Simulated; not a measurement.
A set of 12 reactions (redistribution), with CCSD(T)/CBS values in kJ/mol:

```tsv
reaction	ΔE
`[NH2][Ti]([OH])([Cl])[Cl]` + `OCCO[SiH3]` → `[NH2][Ti]([OH])([OH])[Cl]` + `[SiH3]OCCCl`	13.9
`C[SiH](F)Cl` + `[SiH3][SiH2][InH2]` → `F[SiH](Cl)[SiH2][SiH3]` + `[CH3][InH2]`	73.7
`[CH3][Ga]([NH2])[Cl]` + `[F][In]([F])[I]` → `[CH3][Ga]([Cl])[I]` + `[NH2][In]([F])[F]`	41.9
`[BH2][SnH]([Cl])[O]C` + `[OH][AlH][CH2]O[SiH3]` → `C[O][SnH]([Cl])[O][SiH3]` + `B[CH2][AlH][OH]`	-213.3
`FC(S)[TeH]` + `[SiH3][NH][AlH][SeH]` → `[SiH3][NH][AlH][TeH]` + `FC(S)[SeH]`	10.9
`N[SiH2][Se][SiH3]` + `[AlH2][SiH2]Cl` → `[AlH2][Se][SiH3]` + `N[SiH2][SiH2]Cl`	-53.2
`OB(Cl)C[SiH3]` + `C=C[O][AlH][F]` → `C=COB(O)Cl` + `[F][AlH][CH2][SiH3]`	23.7
`[CH3][Ga]([NH2])[Cl]` + `O[SiH2][SiH](Cl)Cl` → `[NH2][Ga]([Cl])[Cl]` + `C[SiH](Cl)[SiH2]O`	-16.6
`[NH2][Al]([F])[SH]` + `[OH][Ti]([F])([F])[SH]` → `[NH2][Al]([SH])[SH]` + `[OH][Ti]([F])([F])[F]`	4.4
`C[O][Al]([SH])[Br]` + `C[N]=[Mo](=[O])([F])[Cl]` → `[SH][Al]([Cl])[Br]` + `C[N]=[Mo](=[O])([F])[O]C`	3.1
`[CH3][Ti]([CH3])([F])[F]` + `CC1=CC(C(F)(F)F)=[O+][Ti-]([OH])([Cl])([Cl])[O]1` → `CC1=CC(C(F)(F)F)=[O+][Ti-]([CH3])([F])([F])[O]1` + `[CH3][Ti]([OH])([Cl])[Cl]`	-35.0
`O[CH]([SiH3])[SnH3]` + `CS[SiH2]S` → `S[SiH2][SnH3]` + `CSC(O)[SiH3]`	50.0
```

Program: an electronic-structure code. Geometries: PBE0-D4/def2-TZVP. ΔE: electronic, gas phase. CCSD(T)/CBS is the MP2 limit (def2-TZVPP, def2-QZVPP) plus CCSD(T) − MP2 in def2-TZVPP, frozen cores. This one scheme is used for every species. Functionals use def2-TZVPP. def2 core potentials past Kr. For Br, Ga, I, In, Mo, Se, Sn, Te, Ti outer-core shells are correlated without core-valence functions, which leaves a few kJ/mol of doubt a bond. Scalar relativity is left out up to krypton. One conformer a species, not always the lowest.

**Question.** Give the mean, mean absolute and largest difference (level minus CCSD(T)/CBS, kJ/mol) for: r2SCAN-D4, ωB97X-V, ωB97M-V, B2PLYP, PBE, r2SCAN, PBE0, HF/def2-TZVPP, MP2/def2-TZVPP, SCS-MP2/def2-TZVPP, CCSD(T)/def2-TZVPP, HF/def2-QZVPP, MP2/def2-QZVPP, CCSD/CBS(def2). (Estimate.)

**Answer.** The calculation gave: 
```
             level  mean  mean absolute  largest
         r2SCAN-D4  -1.1            3.7     -8.7
           ωB97X-V  -2.5            4.3    -15.8
           ωB97M-V  -1.2            3.1    -10.8
            B2PLYP   0.2            2.2     -4.0
               PBE  -1.3            6.7     18.8
            r2SCAN  -1.0            3.7     -8.5
              PBE0  -1.5            5.6     15.2
     HF/def2-TZVPP  -2.9            6.2    -18.3
    MP2/def2-TZVPP   0.4            3.9     11.1
SCS-MP2/def2-TZVPP  -0.2            3.3      9.8
CCSD(T)/def2-TZVPP  -1.1            2.4     -6.6
     HF/def2-QZVPP  -2.4            5.8    -17.4
    MP2/def2-QZVPP   1.2            3.8     12.1
    CCSD/CBS(def2)  -0.7            1.9     -5.9
```

The largest T1 diagnostic in the set is 0.024, for `[OH][Ti]([F])([F])[SH]` (customary mark 0.02).

CCSD(T)/CBS is a level of theory with its own doubt, and the functionals carry their triple-zeta basis error, so these figures describe this set and don't rank the functionals.

Wall times of runs on species here (4 to 21 atoms): PBE0-D4/def2-TZVPP single point (47 runs), 1.2 to 11 s each on 2 to 11 threads, plus one NVIDIA H100 GPU for 4 of the runs; wB97X-V/def2-TZVPP single point (47 runs), 3.1 to 22 s each on 2 to 11 threads, plus one NVIDIA H100 GPU for 4 of the runs; CCSD(T)/def2-QZVPP single point (2 runs), 9.5 to 15 s each on one NVIDIA H100 GPU, with 2 threads; wB97M-V/def2-TZVPP single point (47 runs), 3.6 to 27 s each on 2 to 11 threads, plus one NVIDIA H100 GPU for 4 of the runs; PBE0-D4/def2-TZVP relaxation (47 runs), 10 s to 6.3 min each on 2 to 11 threads, plus one NVIDIA H100 GPU for 6 of the runs; PBE0-D4/def2-TZVP vibrational analysis (31 runs), 23 s to 4.3 min each on 2 to 8 threads, plus one NVIDIA H100 GPU for 2 of the runs. They ran on various AMD EPYC, Arm Neoverse and Intel Xeon processors (where recorded). Some hosts and some GPUs were shared, and the program was a development build.
